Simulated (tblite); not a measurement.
C7H11N (charge +1 and doublet state).
Numbering: `[CH3:1][C:2]#[C:3][C@H:4]1[CH2:5][CH2:6][N+:7]1[CH3:8]` (hydrogens: H9, H10, H11 on C1; H12 on C4; H13, H14 on C5; H15, H16 on C6; H17, H18, H19 on C8)

Computed geometry: GFN2-xTB, gas phase. This method treats the open shell by occupation alone, without spin polarisation.

What internal coordinates does the optimisation give?

```csv
bond,length (Å)
C1–C2,1.429
C2≡C3,1.207
C3–C4,1.438
C4–C5,1.551
C5–C6,1.532
C6–N7,1.430
N7–C8,1.406
C4–N7,1.433
"C1–H9, C1–H10, C1–H11",1.090
C4–H12,1.104
C5–H13,1.087
C5–H14,1.085
C6–H15,1.095
C6–H16,1.095
C8–H17,1.100
"C8–H18, C8–H19",1.091
```

Bonds in one row agree within 0.01 Å and their mean is given. A selection of angles:
```csv
angle,degrees
C1–C2–C3,177.5
C2–C3–C4,179.4
C3–C4–C5,121.5
C3–C4–N7,118.0
C5–C4–N7,88.5
C4–C5–C6,86.7
C5–C6–N7,89.4
C6–N7–C8,130.5
C4–N7–C6,95.3
C4–N7–C8,130.6
```

Dihedral angles: C3–C4–C5–C6 126° (anticlinal); C4–C5–C6–N7 -4° (synperiplanar); C5–C6–N7–C8 -156° (antiperiplanar); C3–C4–N7–C6 -129° (anticlinal).

The 4-membered ring C4–C5–C6–N7 has internal angles of 86.7° to 95.3°; it is almost planar, 0.02 Å rms from its mean plane, widest ring torsion 4°. The 5 C–C bonds span 1.207 Å (C2≡C3, drawn triple) to 1.551 Å (C4–C5, drawn single), a spread of 0.344 Å. The C–N distances run from 1.406 Å (N7–C8, drawn single) to 1.433 Å (C4–N7, drawn single), a spread of 0.027 Å. N7 (nitrogen bonded to 3 C) is almost planar (angles 130.6°, 130.5° and 95.3°, sum 356.4°, 0.15 Å off the plane of its three neighbours).

Point group: C1 (no symmetry element, even within 0.4 Å). GFN2-xTB frequencies show an imaginary mode (25i cm⁻¹), so the point is no minimum at that level.

Hardware: an Arm Neoverse V1 with one thread (shared host). Cost: 0.94 s of wall time. These figures are those of the optimisation.
